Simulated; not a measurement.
Coupled-cluster run, C₂H₈AlClSi, SMILES `[AlH2][CH2][SiH2]CCl`.

```yaml
crystal:
  periodic: [false, false, false]
  atoms:
    - {symbol: Al, position_ang: [-0.697909, 2.176454, 1.299409]}
    - {symbol: C, position_ang: [-0.818461, 0.411513, 0.483910]}
    - {symbol: Si, position_ang: [0.780592, -0.253529, -0.185004]}
    - {symbol: C, position_ang: [0.557010, -1.894457, -1.091518]}
    - {symbol: Cl, position_ang: [-0.591907, -1.690669, -2.444908]}
    - {symbol: H, position_ang: [-0.434520, 2.309731, 2.859238]}
    - {symbol: H, position_ang: [-0.856280, 3.474059, 0.400391]}
    - {symbol: H, position_ang: [-1.201279, -0.306370, 1.218576]}
    - {symbol: H, position_ang: [-1.520530, 0.454066, -0.357679]}
    - {symbol: H, position_ang: [1.400858, 0.705899, -1.139242]}
    - {symbol: H, position_ang: [1.752466, -0.497707, 0.921329]}
    - {symbol: H, position_ang: [0.154116, -2.668640, -0.437124]}
    - {symbol: H, position_ang: [1.496342, -2.255050, -1.512577]}
basis:
  gaussian: {orbitals: def2-SVP}
correlation: {method: ccsd_t}
```

```sh
$ dft run in.yaml --threads 4 --pin off --events-out ev --progress --plain --max-ram 10444MiB
```

Log, shortened:

```
Functional definition: HF
  name "HF"
  cite "Fock, Z. Phys. 61, 126 (1930) doi:10.1007/BF01340294"
  parent pbe
  exchange = exact_x
  correlation = 0
1192 factors; integrals over basis functions are off by at most 1.1e-3 eV
mean field evaluation 1: about -29123.8155 eV, gradient 2.7e1 eV
mean field evaluation 2: about -29123.8208 eV, gradient 2.7e1 eV
mean field evaluation 4: about -29126.2025 eV, gradient 3.1e0 eV
mean field evaluation 8: about -29126.2387 eV, gradient 6.5e-5 eV
mean field -29126.23873913 eV, -1070.3695311893 hartree, gradient 2.7e-6 eV, S^2 0.000000; 0 other end points of the search recorded, 0 dependent functions left out
17 core orbitals not correlated: weight in the atoms' cores, before any rotation towards them, 1.000 or more for the frozen orbitals, at most 0.000 for the correlated occupied ones
reference -29126.23873913 eV, -1070.3695311893 hartree; 15, 15 occupied and 90, 90 virtual orbitals, 1192 factors
second order -15.91350053 eV of doubles, -0.00000000 eV of singles
cycle   1  -17.25201403 eV  change    -1.3e0 eV  update   9.1e-2
cycle   2  -17.78341102 eV  change   -5.3e-1 eV  update   2.8e-2
cycle   3  -17.84436476 eV  change   -6.1e-2 eV  update   9.6e-3
cycle   4  -17.84236359 eV  change    2.0e-3 eV  update   2.8e-3
cycle   5  -17.84193463 eV  change    4.3e-4 eV  update   8.6e-4
cycle   6  -17.84174574 eV  change    1.9e-4 eV  update   2.7e-4
cycle   7  -17.84170397 eV  change    4.2e-5 eV  update   1.1e-4
cycle   8  -17.84171096 eV  change   -7.0e-6 eV  update   4.0e-5
cycle   9  -17.84171028 eV  change    6.8e-7 eV  update   1.6e-5
perturbative correction -0.48500800 eV, -0.0178237154 hartree
Total energy: -29144.56545741 eV, -1071.0430256640 hartree
```

Hardware: 4 threads of an AMD EPYC 7571 on a shared host. Wall time 17 s, peak host memory 0.61 GiB.

MP2 recovers 86.8 % of the CCSD(T) correlation energy and the triples give 2.6 %; T1 = 0.0097.
